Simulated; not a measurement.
Reactions of `B1N[SiH2]1`.

Gas-phase electronic energies from the program, PBE0-D4/def2-TZVP geometries. CCSD(T)/CBS adds triple-zeta CCSD(T) − MP2 to the extrapolated MP2 energy (def2 sets, frozen cores). This one scheme is used for every species. Functionals use def2-TZVPP. def2 core potentials past Kr. For As, Ga, Sn, Te outer-core shells are correlated without core-valence functions, which leaves a few kJ/mol of doubt a bond. Scalar relativity is left out up to krypton. Each species was taken in one conformer, which may not be the lowest.

```json
{"reaction": "`B1N[SiH2]1` + `[SiH3][Ga]1[CH2][CH2]1` → `[SiH3][SiH]1BN1` + `[CH2]1[CH2][GaH]1`", "PBE-D4 (kJ/mol)": "84", "ωB97X-V (kJ/mol)": "47", "B2PLYP (kJ/mol)": "77", "CCSD(T)/CBS(def2) (kJ/mol)": "71"}
{"reaction": "`B1N[SiH2]1` + `FC(S)[TeH]` → `[TeH]B1N[SiH2]1` + `FCS`", "PBE-D4 (kJ/mol)": "-103", "ωB97X-V (kJ/mol)": "-103", "B2PLYP (kJ/mol)": "-106", "CCSD(T)/CBS(def2) (kJ/mol)": "-104"}
{"reaction": "`B1N[SiH2]1` + `BOC(N)S` → `S[SiH]1BN1` + `BOCN`", "PBE-D4 (kJ/mol)": "-115", "ωB97X-V (kJ/mol)": "-113", "B2PLYP (kJ/mol)": "-117", "CCSD(T)/CBS(def2) (kJ/mol)": "-116"}
{"reaction": "`B1N[SiH2]1` + `C=C[CH2][SnH2][F]` → `FB1N[SiH2]1` + `C=C[CH2][SnH3]`", "PBE-D4 (kJ/mol)": "-55", "ωB97X-V (kJ/mol)": "-51", "B2PLYP (kJ/mol)": "-54", "CCSD(T)/CBS(def2) (kJ/mol)": "-48"}
{"reaction": "`B1N[SiH2]1` + `O=NO` → `OB1N[SiH2]1` + `N=O`", "PBE-D4 (kJ/mol)": "-109", "ωB97X-V (kJ/mol)": "-134", "B2PLYP (kJ/mol)": "-137", "CCSD(T)/CBS(def2) (kJ/mol)": "-148"}
{"reaction": "`B1N[SiH2]1` + `NC1=C(O)C1` → `N[SiH]1BN1` + `OC1=CC1`", "PBE-D4 (kJ/mol)": "-100", "ωB97X-V (kJ/mol)": "-113", "B2PLYP (kJ/mol)": "-115", "CCSD(T)/CBS(def2) (kJ/mol)": "-120"}
{"reaction": "`B1N[SiH2]1` + `N[AsH]O` → `O[SiH]1BN1` + `N[AsH2]`", "PBE-D4 (kJ/mol)": "-77", "ωB97X-V (kJ/mol)": "-84", "B2PLYP (kJ/mol)": "-85", "CCSD(T)/CBS(def2) (kJ/mol)": "-89"}
{"reaction": "`B1N[SiH2]1` + `C=CCOC(C)=O` → `CB1N[SiH2]1` + `C=CCOC=O`", "PBE-D4 (kJ/mol)": "-24", "ωB97X-V (kJ/mol)": "-17", "B2PLYP (kJ/mol)": "-22", "CCSD(T)/CBS(def2) (kJ/mol)": "-19"}
```

Largest T1 diagnostic: 0.020, for `O=NO`.

Wall times of runs on species here (3 to 15 atoms): PBE-D4/def2-TZVPP single point (25 runs), 0.4 to 5.5 s each on 2 to 4 threads, plus one NVIDIA H100 GPU for one of the runs; wB97X-V/def2-TZVPP single point (25 runs), 1.1 to 17 s each on 2 to 4 threads, plus one NVIDIA H100 GPU for one of the runs; PBE0-D4/def2-TZVP relaxation (25 runs), 2.2 to 68 s each on 2 to 4 threads, plus one NVIDIA H100 GPU for one of the runs; PBE0-D4/def2-TZVP vibrational analysis (22 runs), 4.3 s to 13 min each on 2 to 4 threads. They ran on various AMD EPYC, Arm Neoverse and Intel Xeon processors (where recorded). Some hosts and some GPUs were shared, and the program was a development build.
